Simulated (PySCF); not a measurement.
selenophene (C₄H₄Se), singlet, at a GFN2-xTB geometry. Base run: PBE/3-21G in PySCF.

The PySCF input:
```python
from pyscf import gto, scf, dft

mol = gto.Mole()
mol.atom = '''
    C     0.52973863   -1.70013647   -0.36404580
    C    -0.87775011   -1.54351414   -0.38824634
    C    -1.30856073   -0.28529626   -0.12047485
    Se    0.09460885    0.88180436    0.20451478
    C     1.21718690   -0.56635604   -0.07704684
    H     1.01092001   -2.64397673   -0.55819727
    H    -1.54771727   -2.35925706   -0.60219080
    H    -2.32838464    0.05352367   -0.08677554
    H     2.28479299   -0.45982084   -0.00745600
'''
mol.basis = '3-21g'
mol.verbose = 4
mol.build()

mf = dft.RKS(mol)
mf.xc = 'pbe'
mf.kernel()
mf.analyze()
```

Each row names what was changed in the base input (with any setting that the change needs).

```json
[
 {"change": "base", "ΔE vs base (eV)": "0.00", "<S^2>": "0.000", "SCF cycles": "9", "outcome": "converged"},
 {"change": "charge = 0; multiplicity = 3; reference = restricted open-shell", "ΔE vs base (eV)": "-", "<S^2>": "-", "SCF cycles": "50", "outcome": "not converged"},
 {"change": "charge = 1; multiplicity = 2", "ΔE vs base (eV)": "…", "<S^2>": "…", "SCF cycles": "13", "outcome": "converged"},
 {"change": "charge = 0; multiplicity = 5", "ΔE vs base (eV)": "9.08", "<S^2>": "6.005", "SCF cycles": "11", "outcome": "converged"},
 {"change": "reference = unrestricted", "ΔE vs base (eV)": "0.00", "<S^2>": "0.000", "SCF cycles": "10", "outcome": "converged"},
 {"change": "charge = 1; multiplicity = 4", "ΔE vs base (eV)": "12.50", "<S^2>": "3.754", "SCF cycles": "11", "outcome": "converged"},
 {"change": "charge = 1; multiplicity = 2; reference = restricted open-shell", "ΔE vs base (eV)": "-", "<S^2>": "-", "SCF cycles": "50", "outcome": "not converged"},
 {"change": "charge = 0; multiplicity = 3", "ΔE vs base (eV)": "…", "<S^2>": "…", "SCF cycles": "12", "outcome": "converged"},
 {"change": "charge = -1; multiplicity = 2", "ΔE vs base (eV)": "2.18", "<S^2>": "0.753", "SCF cycles": "12", "outcome": "converged"},
 {"change": "charge = 1; multiplicity = 4; reference = restricted open-shell", "ΔE vs base (eV)": "12.53", "<S^2>": "3.750", "SCF cycles": "10", "outcome": "converged"},
 {"change": "charge = 2; multiplicity = 1", "ΔE vs base (eV)": "-", "<S^2>": "-", "SCF cycles": "50", "outcome": "not converged"}
]
```

Problem. Complete the blanks.

Solution. 
- charge = 1; multiplicity = 2, ΔE vs base (eV): 8.74
- charge = 1; multiplicity = 2, <S^2>: 0.759
- charge = 0; multiplicity = 3, ΔE vs base (eV): 3.96
- charge = 0; multiplicity = 3, <S^2>: 2.004

Open shells are given as the SCF converged; they aren't shown to be the lowest states, and a large step between rows can be another state.

All states are at the same geometry, so the differences are vertical. Another spin state of an ion may lie lower. Anions depend strongly on diffuse functions, and one that lies above the neutral species isn't bound at this level. A row whose <S^2> is well above S(S+1) is a mixture of spin states.
